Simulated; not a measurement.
The same ligand exchange along the group O, Se, Te.

Program: an electronic-structure code. Geometries: PBE0-D4/def2-TZVP. ΔE: electronic, gas phase. CCSD(T)/CBS adds triple-zeta CCSD(T) − MP2 to the extrapolated MP2 energy (def2 sets, frozen cores). This one scheme is used for every species. Functionals use def2-TZVPP. def2 core potentials past Kr. For Se, Te outer-core shells are correlated without core-valence functions, which leaves a few kJ/mol of doubt a bond. Scalar relativity is left out up to krypton. Each species was taken in one conformer, which may not be the lowest.

```tsv
reaction	revPBE-D4 (kJ/mol)	LDA (SPW92) (kJ/mol)	PBE0-D4 (kJ/mol)	CCSD(T)/CBS(def2) (kJ/mol)
`[CH3][Al]([CH3])[OH]` + H–F → `[CH3][Al]([CH3])[F]` + H₂O	-52	-49	-53	-54
`[CH3][Al]([CH3])[SeH]` + H–F → `[CH3][Al]([CH3])[F]` + H₂Se	-57	-61	-56	-61
`[CH3][Al]([CH3])[TeH]` + H–F → `[CH3][Al]([CH3])[F]` + H₂Te	-59	-64	-57	-62
```

Largest T1 diagnostic: 0.011, for `[CH3][Al]([CH3])[OH]`.

Wall times of runs on species here: PBE0-D4/def2-TZVP vibrational analysis (8 runs), 0.8 s to 4.7 min each. They ran on 2 to 4 threads of AMD EPYC 7R13 or Arm Neoverse V1 (where recorded). Some shared hosts; development build.
